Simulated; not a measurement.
Reactions of C2H7AlBF, SMILES `CB(F)[CH2][AlH2]`.

Isolated molecules relaxed with PBE0-D4/def2-TZVP; ΔE leaves out vibrations. CCSD(T)/CBS adds triple-zeta CCSD(T) − MP2 to the extrapolated MP2 energy (def2 sets, frozen cores). This one scheme is used for every species. Functionals use def2-TZVPP. Elements past krypton have def2 core potentials. For Ge, I outer-core shells are correlated without core-valence functions, which leaves a few kJ/mol of doubt a bond. Scalar relativity is left out up to krypton. Each species was taken in one conformer, which may not be the lowest. Close contacts that the SMILES don't draw, and that count in the energies: Al···Cl 2.59 Å in `C=C(Cl)[SiH2][AlH2]`.

| reaction | r2SCAN-D4 (kcal/mol) | PBE0-D4 (kcal/mol) | HF/CBS(def2) (kcal/mol) | CCSD/CBS(def2) (kcal/mol) | CCSD(T)/CBS(def2) (kcal/mol) |
| --- | --- | --- | --- | --- | --- |
| `CB(F)[CH2][AlH2]` + H₂ → `CB[CH2][AlH2]` + H–F | 32.7 | 29.9 | 30.9 | 29.2 | 29.6 |
| `CB(F)[CH2][AlH2]` + `C[SiH2][GeH2][Cl]` → `C[B](F)[GeH2][Cl]` + `C[SiH2][CH2][AlH2]` | 13.0 | 13.2 | 12.5 | 12.0 | 12.0 |
| `CB(F)[CH2][AlH2]` + `C#C[SiH3]` → `C#C[SiH2]B(C)F` + `[CH3][AlH2]` | 14.0 | 13.1 | 15.4 | 14.4 | 14.3 |
| `CB(F)[CH2][AlH2]` + HI → `CB(F)I` + `[CH3][AlH2]` | -8.2 | -7.8 | -8.2 | -8.0 | -8.3 |
| `CB(F)[CH2][AlH2]` + `C1N[SiH2]1` → `[AlH2][N]1C[SiH2]1` + `CB(C)F` | -22.3 | -21.3 | -26.1 | -23.2 | -22.8 |
| `CB(F)[CH2][AlH2]` + `N=CS` → `[AlH2]/[N]=C\S` + `CB(C)F` | -18.0 | -16.3 | -19.6 | -16.9 | -16.6 |
| `CB(F)[CH2][AlH2]` + H₂O → `CB(F)CO` + `[AlH3]` | 32.8 | 32.3 | 26.6 | 32.8 | 33.6 |
| `CB(F)[CH2][AlH2]` + `C=C(Cl)[SiH2][SiH3]` → `C=C(Cl)[SiH2][AlH2]` + `CB(F)C[SiH3]` | -0.2 | -0.5 | 2.6 | 0.6 | 0.0 |
| `CB(F)[CH2][AlH2]` → `C[BH][Al]([CH3])[F]` | 7.1 | 6.8 | 6.3 | 4.7 | 5.1 |
| `CB(F)[CH2][AlH2]` + disiloxane → `[AlH2][O][SiH3]` + `CB(F)C[SiH3]` | -11.5 | -11.2 | -10.5 | -11.2 | -11.3 |

Largest T1 diagnostic: 0.015, for `[AlH2]/[N]=C\S`.

Wall-clock times of runs on species here (2 to 13 atoms): PBE0-D4/def2-TZVPP single point (26 runs), 0.05 to 4.5 s each on 2 to 4 threads; r2SCAN-D4/def2-TZVPP single point (26 runs), 0.2 to 6.5 s each on 2 to 4 threads; CCSD(T)/def2-TZVPP single point (26 runs), 0.1 s to 5.4 min each on 2 to 4 threads, plus one NVIDIA H100 GPU for one of the runs; PBE0-D4/def2-TZVP vibrational analysis (21 runs), 0.15 s to 2.9 min each on 2 to 4 threads. They ran on various AMD EPYC, Arm Neoverse and Intel Xeon processors (where recorded). Some hosts and some GPUs were shared with other jobs. The program was a development build.
